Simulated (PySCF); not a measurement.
C₂H₅ClO₂Si, SMILES C([SiH](O)O)(Cl)=C.

Geometry optimised at B3LYP-D3(BJ)/def2-SVP. This is a generated structure with no PubChem entry under its InChIKey; it may be hypothetical. Other conformers were not sampled.

Vertical ionisation energy (IE) and electron affinity (EA) in eV. Rows of orbital energies are one-electron estimates. Where ΔSCF, EOM or ADC give a negative EA the extra electron is unbound and the value depends on the basis.

```csv
level,IE,EA
"−ε(HOMO), −ε(LUMO), M06-2X/def2-TZVP (PySCF)",?,?
"−ε(HOMO), −ε(LUMO), PBE/def2-TZVP (PySCF)",6.68,1.90
```

Task: Fill in the missing entries. (An estimate is asked for; the answer gives what the named calculation found.)

Result: 
- −ε(HOMO), −ε(LUMO), M06-2X/def2-TZVP (PySCF), IE: 9.08
- −ε(HOMO), −ε(LUMO), M06-2X/def2-TZVP (PySCF), EA: 0.08
